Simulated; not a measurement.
`C#C[SiH2][PH][AlH2]` and `C#C[SiH2]CN` differ in one atom or group.

PBE0-D4/def2-TZVP geometries, multiplicity 1. Each molecule was computed in one conformer, which needn't be the lowest.

| property | `C#C[SiH2][PH][AlH2]` |
| --- | --- |
| size of the dipole moment (B3LYP/def2-TZVPP) / D | 2.34 |
| size of the dipole moment (PBE/def2-TZVPP) / D | 2.22 |
| LUMO energy (PBE0/def2-TZVPP) / eV | -1.34 |
| HOMO energy (PBE0/def2-TZVPP) / eV | -7.25 |
| LUMO energy (B3LYP/def2-TZVPP) / eV | -1.50 |
| LUMO energy (ωB97M-V/def2-TZVPP) / eV | 0.57 |

(1) Give the same properties after the change, and the shifts. (An estimate is asked.)

Results:

(1) Computed: 
| property | `C#C[SiH2]CN` | shift |
| --- | --- | --- |
| size of the dipole moment (B3LYP/def2-TZVPP) / D | 1.62 | -0.72 |
| size of the dipole moment (PBE/def2-TZVPP) / D | 1.63 | -0.59 |
| LUMO energy (PBE0/def2-TZVPP) / eV | -0.10 | 1.24 |
| HOMO energy (PBE0/def2-TZVPP) / eV | -6.94 | 0.31 |
| LUMO energy (B3LYP/def2-TZVPP) / eV | -0.31 | 1.19 |
| LUMO energy (ωB97M-V/def2-TZVPP) / eV | 1.80 | 1.23 |

With PBE0 the HOMO rises by 0.31 eV and the LUMO rises by 1.24 eV, so the gap widens by about 0.93 eV. PBE moves the HOMO by 0.77 eV and ωB97M-V by -0.12 eV. Dipoles are sizes alone; their direction can turn.

Positive LUMOs are unbound, so they and the gaps depend on the basis.

B3LYP here is the variant with VWN-RPA as its local correlation; programs differ in this.

Wall-clock times of runs on species here (11 to 12 atoms): PBE0-D4/def2-TZVPP single point (2 runs), 1.7 to 4 s each; wB97M-V/def2-TZVPP single point (2 runs), 5.5 to 15 s each; B97M-V/def2-TZVPP single point, 11 s; PBE0-D4/def2-TZVP relaxation (2 runs), 15 to 51 s each; PBE0-D4/def2-TZVP vibrational analysis, 3 min. They ran on 4 threads of Arm Neoverse V1 or Intel Xeon 6975P-C. The hosts were shared, and the program was a development build.
